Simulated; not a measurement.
Coulomb parameter of the 5f shell of the protactinium ion Pa2+ in the model configuration [Rn] 5f2 6d1, as a second difference U = [E(n + 0.5) + E(n - 0.5) - 2 E(n)] / (0.5)^2 with all orbitals relaxed. "Bare": the charge of the atom changes with n. "Screened": the 6d shell takes up the change at fixed total charge, which measures U(5f,5f) + U(6d,6d) - 2 U(5f,6d). Method: scalar-relativistic Kohn-Sham, r2SCAN, spin-unpolarised, spherical densities, finite nucleus; meta-GGA in the generalised Kohn-Sham scheme; Fermi nuclear charge, rms radius 5.6995 fm; computed with a radial shooting solver on a logarithmic mesh with Libxc functionals.

case              configuration  E - E(n) (eV)
start              [Rn] 5f2 6d1          0.000
bare +0.5        [Rn] 5f2.5 6d1         -5.923
bare -0.5        [Rn] 5f1.5 6d1          8.803
screened +0.5  [Rn] 5f2.5 6d0.5         -0.297
screened -0.5  [Rn] 5f1.5 6d1.5          0.728

U(bare) = 11.522 eV, U(screened by 6d) = 1.725 eV, against the Slater integral F0(5f,5f) = 16.201 eV with frozen orbitals.

Run times: 5 timed runs behind this needed 0.17 to 0.18 s of wall time each (median 0.17 s), on one thread (processor not recorded).
